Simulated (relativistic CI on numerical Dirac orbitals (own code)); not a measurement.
## Slater and spin-orbit integrals, Pu LXX

Calculated at this level of theory: Dirac-Coulomb-Breit CI, orbitals from a KLI potential per configuration, model QED, unscaled Slater integrals (own radial code, finite nucleus).

Slater integrals F^k, G^k are unscaled and averaged over j, outside the closed core [Ne]; ζ comes from projecting the Hamiltonian with its Breit term on Σ l·s of the shell.

- 3s2 3p6 3d7: F^2(3d,3d) = 798780, F^4(3d,3d) = 515810, ζ(3d) = 695210 cm⁻¹; <r>(3d) = 0.1277, <r^2>(3d) = 0.01891 (bohr units).
- 3s2 3p5 3d8: ζ(3p) = 5.7074e+06, F^2(3d,3d) = 798020, F^4(3d,3d) = 515290, F^2(3p,3d) = 695840, G^1(3p,3d) = 742350, G^3(3p,3d) = 493710, ζ(3d) = 691370 cm⁻¹; <r>(3p) = 0.1403, <r^2>(3p) = 0.02296, <r>(3d) = 0.1278, <r^2>(3d) = 0.01894 (bohr units).
- 3s2 3p4 3d9: F^2(3p,3p) = 684970, ζ(3p) = 5.7063e+06, F^2(3p,3d) = 695490, G^1(3p,3d) = 742390, G^3(3p,3d) = 493610, ζ(3d) = 687550 cm⁻¹; <r>(3p) = 0.1404, <r^2>(3p) = 0.02299, <r>(3d) = 0.1279, <r^2>(3d) = 0.01897 (bohr units).

**Question.** Give the Racah parameters of the d shell in 3s2 3p6 3d7.

**Answer.** B = F²/49 − 5F⁴/441 = 10454 cm⁻¹ and C = 35F⁴/441 = 40937 cm⁻¹.

Averages of the first 10 configurations, taken without configuration mixing, which lowers the lowest level and can move excited configurations by several eV; other configurations of the list can lie among them:

| Configuration | Parity | States | Average energy above the lowest level (eV) |
| --- | --- | --- | --- |
| 3s2 3p6 3d7 | even | 120 | 275.4 |
| 3s2 3p5 3d8 | odd | 270 | 1253.2 |
| 3s2 3p4 3d9 | even | 150 | 2242.3 |
| 3s 3p6 3d8 | even | 90 | 2311.7 |
| 3p6 3d9 | even | 10 | 4363.1 |
| 3s 3p5 3d9 | odd | 120 | 3287.1 |
| 3s2 3p6 3d6 4s | even | 420 | 3392.2 |
| 3s2 3p6 3d6 4p | odd | 1260 | 3796.3 |
| 3s2 3p4 3d8 4s | even | 1350 | 5334.3 |
| 3s2 3p6 3d6 4d | even | 2100 | 4173.7 |

Cost: the calculation behind this needed 2.3 s of wall time on one thread (processor not recorded).
